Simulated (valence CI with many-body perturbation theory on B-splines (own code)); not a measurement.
From CI to CI+MBPT in Ra VIII

Calculated by relativistic CI+MBPT: three valence electrons over a frozen Dirac-Fock core [Xe] 4f14 5d10, a basis of 11 s, 11 p, 9 d, 7 f, 5 g, 2 h, 1 i functions for each j, with the one-electron correlation potential Σ1, the two-electron term Σ2, the three-electron term Σ3, Breit, model QED; selected CI, second order for the rest, scaled by the run's own slope (own B-spline code, finite nucleus).

No measured spectrum was set against this ion. As an estimate, levels hold to about 250 cm⁻¹ or 0.2 % of their energy and the worst to 1 %, as in measured heavy ions of charge 2 to 7; those with d or f electrons hold less well. Core correlation moves these levels by up to 16000 cm⁻¹, and in measured spectra 5 to 20 % of such shifts remained as error; rates that hang on mixing are uncertain with them. The list stops below the first excitations out of the core.

Each rung adds one term. CI alone is the Dirac-Coulomb CI over the frozen core; QED comes last and gives the full result, which names the levels. Energies are above (6s^2 6p1/2) J=1/2 on the same rung, in cm⁻¹.

Levels are named by their leading jj configuration (3d3/2^4 stands for four electrons in 3d with j = 3/2), which in mixed levels can hold well under half, so a name can repeat and another be missing. Letters in brackets count levels of one name in rising energy.

```
                     Level  CI alone    + Σ1    + Σ2    + Σ3  + Breit    Full
        (6s^2 6p3/2) J=3/2     62163   64582   65165   65186    64500   64540
        (6s 6p1/2^2) J=1/2    123276  125474  129234  129099   129476  128629
(6s 6p1/2 6p3/2) J=3/2 [a]    166844  171046  177106  177101   176850  176040
    (6s 6p1/2 6p3/2) J=5/2    180188  184697  189098  189126   188829  188033
        (5f5/2 6s^2) J=5/2    202075  204701  197804  197699   196191  196010
        (5f7/2 6s^2) J=7/2    204480  207847  201099  200989   199351  199190
(6s 6p1/2 6p3/2) J=3/2 [b]    198964  203943  205088  205061   204739  203976
    (6s 6p1/2 6p3/2) J=1/2    212339  216928  212097  211961   211738  210946
        (6s 6p3/2^2) J=5/2    234702  241798  246772  246827   245853  245241
        (6s^2 6d3/2) J=3/2    250584  258760  255213  255207   254303  254144
        (6s^2 6d5/2) J=5/2    266186  274700  270634  270705   269681  269446
        (6s 6p3/2^2) J=1/2    273594  280631  279692  279538   278611  277872
        (6s 6p3/2^2) J=3/2    280279  287432  281818  281699   280761  280049
(5f5/2 6s 6p1/2) J=5/2 [a]    307449  311890  309951  309619   308531  307527
           (6s^2 7s) J=1/2    304419  315624  312824  312671   311812  312099
(5f7/2 6s 6p1/2) J=7/2 [a]    312083  317085  315140  314890   313700  312707
(5f7/2 6s 6p1/2) J=7/2 [b]    318117  323021  319996  319757   318579  317581
(5f5/2 6s 6p1/2) J=5/2 [b]    321081  326244  322905  322812   321609  320623
    (5f5/2 6s 6p1/2) J=3/2    321784  326638  323694  323665   322505  321518
    (5f7/2 6s 6p1/2) J=9/2    321186  326627  324223  324078   322794  321810
(5f5/2 6s 6p1/2) J=5/2 [c]    331030  336197  334004  333601   332398  331393
(5f7/2 6s 6p1/2) J=7/2 [c]    331517  336943  334606  333865   332624  331624
     (6p1/2^2 6p3/2) J=3/2    331603  338988  339268  339221   339304  337726
    (6s 6p1/2 6d3/2) J=3/2    351377  361696  366726  366833   366323  365365
        (6s^2 7p1/2) J=1/2    357351  368879  366201  366053   365359  365370
    (6s 6p1/2 6d3/2) J=5/2    357727  368222  373140  373283   372723  371748
    (5f5/2 6s 6p3/2) J=7/2    369850  376708  375416  375329   373532  372563
    (5f7/2 6s 6p3/2) J=9/2    369587  376854  375789  375680   373809  372850
    (5f5/2 6s 6p3/2) J=5/2    372992  379815  377994  377758   375979  375009
   (5f7/2 6s 6p3/2) J=11/2    372121  379713  378547  378123   376208  375258
    (5f5/2 6s 6p3/2) J=3/2    376659  383546  381348  380930   379148  378179
```

(1) How does the ionisation energy move along the ladder, and which term matters most?

Answers

(1) CI alone 95.997, + Σ1 97.930, + Σ2 97.521, + Σ3 97.502, + Breit 97.364, + QED 97.369 eV. The largest step is Σ1, 1.933 eV. NIST lists 97 ± 2.1 eV (theoretical).

The run behind this took 2.6 min on one thread of Intel Xeon at 2.3 GHz. The host was shared with other jobs, which can slow a run.
